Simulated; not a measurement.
Gas-phase electronic energies from the program, PBE0-D4/def2-TZVP geometries. CBS: MP2 limit from def2 TZ/QZ plus the TZ coupled-cluster correction, frozen cores. Functionals use def2-TZVPP. B3LYP here is the variant with VWN-RPA as its local correlation; programs differ in this. For Se outer-core shells are correlated without core-valence functions, which leaves a few kJ/mol of doubt a bond. Scalar relativity is left out up to krypton. One conformer a species, not always the lowest.

`B[Se][SiH2]C` + `BNC` → `BN(C)[SiH2]C` + `B[SeH]`  (ligand exchange at the Si–Se bond)

`B[Se][SiH2]C`:

Cartesian coordinates in Å:
```
B 0.864 1.586 -1.443
Se 1.099 1.621 0.449
Si -0.584 0.144 0.983
C -0.172 -1.575 0.394
H 0.007 0.924 -1.944
H 1.607 2.254 -2.092
H -0.707 0.191 2.463
H -1.844 0.637 0.372
H -0.049 -1.587 -0.691
H 0.755 -1.928 0.850
H -0.975 -2.268 0.658
```

`BNC`:

```xyz
9

B    -0.448   -1.272    0.405
N     0.257   -0.328   -0.320
C     0.213    1.106   -0.151
H    -1.185   -0.904    1.275
H    -0.300   -2.431    0.140
H     0.878   -0.634   -1.052
H    -0.478    1.346    0.657
H     1.197    1.511    0.105
H    -0.134    1.607   -1.060
```

`BN(C)[SiH2]C`:

Cartesian coordinates in Å:
```
B -0.247 2.030 0.473
N 0.279 0.806 0.060
C 1.622 0.385 0.439
Si -0.634 -0.317 -0.936
C -1.025 -1.886 -0.007
H 0.421 2.758 1.156
H -1.356 2.333 0.140
H 1.599 -0.519 1.056
H 2.109 1.175 1.012
H 2.232 0.170 -0.444
H -1.874 0.366 -1.373
H 0.205 -0.653 -2.121
H -1.584 -2.573 -0.647
H -1.631 -1.674 0.877
H -0.116 -2.400 0.316
```

`B[SeH]`:

Cartesian coordinates in Å:
```
B -0.263 0.440 -0.380
Se -0.110 -1.301 0.362
H 0.475 1.312 -0.053
H -1.135 0.586 -1.178
H 1.032 -1.037 1.249
```

```tsv
level	ΔE (kJ/mol)	difference from CCSD(T)/CBS
PBE-D4	29.7	8.0
PBE0-D4	28.7	7.0
B3LYP-D4	20.6	-1.1
ωB97X-V	20.2	-1.5
ωB97M-V	19.9	-1.8
r2SCAN	25.1	3.4
PBE0	30.1	8.4
B3LYP	23.0	1.3
HF/def2-TZVPP	18.7	-3.0
MP2/def2-TZVPP	20.3	-1.4
SCS-MP2/def2-TZVPP	17.6	-4.1
CCSD(T)/def2-TZVPP	17.3	-4.4
MP2/def2-QZVPP	22.5	0.8
SCS-MP2/def2-QZVPP	19.6	-2.1
HF/CBS(def2)	17.6	-4.1
MP2/CBS(def2)	24.8	3.1
CCSD(T)/CBS	21.7	0
```

Largest T1 diagnostic among the species: 0.013.

CCSD(T)/CBS has its own doubt, a few kJ/mol and more with outer-core shells, so smaller differences from it don't rank the levels.

Wall times of runs on species here (5 to 15 atoms): PBE-D4/def2-TZVPP single point (4 runs), 0.9 to 2.8 s each on 2 to 4 threads; B3LYP-D4/def2-TZVPP single point (4 runs), 1.1 to 6 s each on 2 to 4 threads; wB97X-V/def2-TZVPP single point (4 runs), 2.5 to 8.5 s each on 2 to 4 threads; PBE0-D4/def2-TZVP relaxation (4 runs), 4.7 to 51 s each on 2 to 4 threads; PBE0-D4/def2-TZVP vibrational analysis (3 runs), 28 s to 3.4 min each on 2 to 4 threads; CCSD(T)/def2-QZVPP single point, 3.2 min on 2 threads. The processor was Arm Neoverse V2 (where recorded). Some hosts were shared, so the times are rough. The program was a development build.
